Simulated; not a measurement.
The numbers below are computed, except where a source is named.
Bh V, 103 electrons, occupied as [Rn] 5f14 6d3 (the NIST ground configuration).

Code: a radial shooting solver on a logarithmic mesh with Libxc functionals. Model: Dirac Kohn-Sham, PBE, spin-unpolarised, spherical densities, point nucleus; open shells fill j = l - 1/2 first.

Energy parts (hartree):
| part | energy |
|---|---|
| total | -41882.1072 |
| kinetic | 57882.5586 |
| electron-nucleus | -114116.8444 |
| Hartree | 14993.3377 |
| exchange-correlation | -641.1590 |

Orbitals (lengths in bohr, moments of r in powers of bohr):
orbital	occ.	eigenvalue (hartree)	<1/r>
1s1/2	2	-6255.019	169.7
2s1/2	2	-1244.325	44.62
2p1/2	2	-1203.854	44.30
2p3/2	4	-894.4042	27.21
3s1/2	2	-329.7506	15.74
3p1/2	2	-311.7208	15.57
3p3/2	4	-237.6480	11.02
3d3/2	4	-211.5970	10.92
3d5/2	6	-198.2885	10.19
4s1/2	2	-92.56173	6.704
4p1/2	2	-84.16977	6.564
4p3/2	4	-63.46159	5.014
4d3/2	4	-50.97360	4.845
4d5/2	6	-47.48886	4.584
4f5/2	6	-31.05487	4.362
4f7/2	8	-30.05045	4.264
5s1/2	2	-23.82642	3.070
5p1/2	2	-20.24561	2.946
5p3/2	4	-14.55531	2.345
5d3/2	4	-9.50419	2.134
5d5/2	6	-8.68390	2.026
6s1/2	2	-5.08662	1.317
6p1/2	2	-3.91181	1.195
5f5/2	6	-2.89758	1.598
6p3/2	4	-2.86903	0.9451
5f7/2	8	-2.74700	1.555
6d3/2	3	-1.58359	0.7140
6d5/2	0	-1.49722	0.6761

The highest occupied level is 6d3/2 at -43.092 eV. Summed over all electrons, <r^2> = 46.58 bohr^2, which gives a Langevin (diamagnetic) susceptibility term of -36.9 x 10^-6 cm^3/mol. The density falls to 0.001 e/bohr^3 at r = 3.38 bohr. For comparison, the ionisation energy in NIST's Atomic Spectra Database is 49.0 eV (semi-empirical). In exact Kohn-Sham theory the highest level is minus the ionisation energy, but local and semilocal functionals leave it too shallow, through self-interaction and a potential that decays too fast; potentials with the right tail come closer.

Beside tabulated values, note that spin-unpolarised runs miss the spin-polarisation part of the exchange energy of open shells.

The run behind this took 0.31 s on one thread (processor not recorded).
